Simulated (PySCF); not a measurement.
[Hg(C2H2)2]2+ at several levels of theory

Computed with PySCF 2.14.0 (density fitting, no spin-orbit coupling) at the geometry relaxed with r2SCAN:

```xyz
9
[Hg(C2H2)2]2+ (singlet)
Hg    0.0000    0.0000    0.0000
C     0.4380    0.4380    2.2487
C    -0.4380   -0.4380    2.2487
H     1.2023    1.2023    2.4288
H    -1.2023   -1.2023    2.4288
C     0.4380   -0.4380   -2.2487
C    -0.4380    0.4380   -2.2487
H     1.2023   -1.2023   -2.4288
H    -1.2023    1.2023   -2.4288
```

```
    level                                              basis    state  HOMO (eV)  gap (eV)  charge on Hg1 (e)  dipole about the centre of mass (D)  largest force component (eV/Å)
   r2SCAN     Hg def2-SVP with ECP60, C def2-SVP, H def2-SVP  singlet     -18.83      4.92               0.83                                 0.00                            0.02
     TPSS                                           the same  singlet     -18.57      4.63               0.79                                 0.00                            0.30
CAM-B3LYP                                           the same  singlet     -21.18      9.16               0.81                                 0.00                            0.57
       HF                                           the same  singlet     -22.48     13.45               1.02                                 0.00                            1.49
   r2SCAN  Hg def2-TZVP with ECP60, C def2-TZVP, H def2-TZVP  singlet     -18.66      5.02               0.85                                 0.00                            0.36
   r2SCAN          Hg x2c-SVPall, C x2c-SVPall, H x2c-SVPall  singlet     -18.86      4.88               0.56                                 0.00                            0.14
```

Charges are Mulliken's, which hang on the basis. The relaxation used the grid (50, 194), these runs (75, 302) or, all-electron (x2c bases, spin-free X2C Hamiltonian), (99, 590).

Problem. What does M06-L with Hg def2-SVP with ECP60, C def2-SVP, H def2-SVP give here?

Solution. state singlet, HOMO (eV) -18.73, gap (eV) 4.92, charge on Hg1 (e) 0.94, dipole about the centre of mass (D) 0.00, largest force component (eV/Å) 0.18. Time: 7.1 s on 2 threads of Arm Neoverse V2 (shared host), from an already converged density.

In the first row's basis the gap widens with exact exchange: 4.6 to 4.9 eV for TPSS, r2SCAN, M06-L (none); 9.2 to 13.4 eV for CAM-B3LYP, Hartree–Fock (rising or full at long range).

No frequency check is given that shows the relaxed geometry to be a minimum.
